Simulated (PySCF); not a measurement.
Family: strange bonding at carbon and silicon. Gas-phase values, no solvent. Each species was relaxed from one start; no search for lower structures was made at this level. The disilyne relaxed to a folded form whose silyl groups lean over the central Si–Si bond, close to bridging it, not to the trans-bent form known for disilynes. Strings in code marks are SMILES.

The dipole moment from two functionals at the same geometries (B3LYP-D3(BJ)/def2-SVP), both in PySCF: PBE-D3(BJ)/def2-SVP and ωB97X-D3(BJ)/def2-SVP. 

| species | ωB97X-D3(BJ)/def2-SVP (D) |
|---|---|
| [1.1.1]propellane `C1C23CC12C3` | 0.00 |
| pentasila[1.1.1]propellane `[SiH2]1[Si]23[SiH2][Si]12[SiH2]3` | 0.00 |
| diboryne with two imidazolylidenes `[B-](#[B-]c1[nH]cc[nH+]1)c1[nH]cc[nH+]1` | 0.03 |
| disilyne with silyl groups `[SiH3][Si]#[Si][SiH3]` | 0.06 |
| twistane `C1CC2CC3CCC2CC13` | 0.00 |

### Question
What does PBE-D3(BJ)/def2-SVP give for each?

### Answer

- [1.1.1]propellane `C1C23CC12C3`: 0.00
- pentasila[1.1.1]propellane `[SiH2]1[Si]23[SiH2][Si]12[SiH2]3`: 0.01 (numerical noise: the dipole is zero by symmetry)
- diboryne with two imidazolylidenes `[B-](#[B-]c1[nH]cc[nH+]1)c1[nH]cc[nH+]1`: 0.03 (left over from a slight bend in the relaxed geometry: the straight molecule has no dipole by symmetry)
- disilyne with silyl groups `[SiH3][Si]#[Si][SiH3]`: 0.24
- twistane `C1CC2CC3CCC2CC13`: 0.00
Over these rows, drawn at random from the members with no instability flagged (it was tested for open shells, ions and some series alone), PBE minus ωB97X-D3(BJ): +0.17 D for the disilyne, and no meaningful difference for the other four, whose dipoles vanish by symmetry.
